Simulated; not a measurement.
Species: Db4+. Configuration: [Rn] 5f14 6d1. All-electron calculation, scalar-relativistic Kohn-Sham, r2SCAN, spin-polarised, spherical densities, finite nucleus; open shells are filled with parallel spins first (spin-orbit coupling, left out, can overturn this in heavy ions); meta-GGA in the generalised Kohn-Sham scheme; Fermi nuclear charge, rms radius 5.96 fm (estimated from 0.836 A^(1/3) + 0.57 fm). Program: a radial shooting solver on a logarithmic mesh with Libxc functionals.

Local quantities along the radius. ELF = 1/(1 + alpha^2) is the electron localisation function; alpha = (tau - tau_W)/tau_unif compares the Pauli kinetic energy density with that of the uniform gas (summed over spins); 4 pi r^2 rho is in e/bohr; s = |grad rho|/(2 (3 pi^2)^(1/3) rho^(4/3)) is the reduced gradient. tau is taken from the large components.

r (bohr)	ELF	alpha	4 pi r^2 rho	s
0.0007491	1.000	0.01572	33.26	1.090
0.001015	1.000	0.01913	46.75	0.9492
0.001376	0.999	0.02422	64.22	0.8434
0.00185	0.999	0.03199	85.05	0.7709
0.002507	0.998	0.04538	109.2	0.7252
0.003398	0.995	0.06993	133.3	0.7071
0.004568	0.986	0.1176	151.8	0.7150
0.006191	0.952	0.2257	160.0	0.7453
0.008324	0.819	0.4704	154.5	0.7754
0.01128	0.511	0.9786	141.2	0.7326
0.01529	0.335	1.409	138.2	0.5200
0.02056	0.465	1.073	162.0	0.3102
0.02786	0.706	0.6453	202.3	0.3059
0.03745	0.729	0.6096	213.4	0.4184
0.05076	0.464	1.075	182.1	0.4679
0.06879	0.383	1.270	175.3	0.2467
0.09249	0.660	0.7174	210.1	0.2332
0.1254	0.597	0.8218	184.7	0.4129
0.1699	0.331	1.423	139.8	0.2666
0.2284	0.651	0.7318	161.5	0.1996
0.3096	0.617	0.7882	120.2	0.4697
0.4162	0.286	1.579	63.55	0.3889
0.564	0.622	0.7799	61.76	0.2480
0.7644	0.555	0.8963	44.94	0.4358
1.028	0.469	1.064	25.28	0.5064
1.393	0.534	0.9338	12.57	0.7022
1.888	0.366	1.317	4.020	1.286
2.538	0.083	3.329	0.7514	2.585
3.44	0.009	10.52	0.08130	5.851
4.625	0.000	47.91	0.004824	17.70

On this mesh the ELF has minima near r = 0.015, 0.059, 0.17, 0.42, 1.0 bohr, which separate the shells, and maxima near 0.032 (0.75), 0.11 (0.70), 0.27 (0.71), 0.66 (0.63), 1.4 (0.53).

The calculation behind this took 0.42 s of wall time on one thread (processor not recorded).
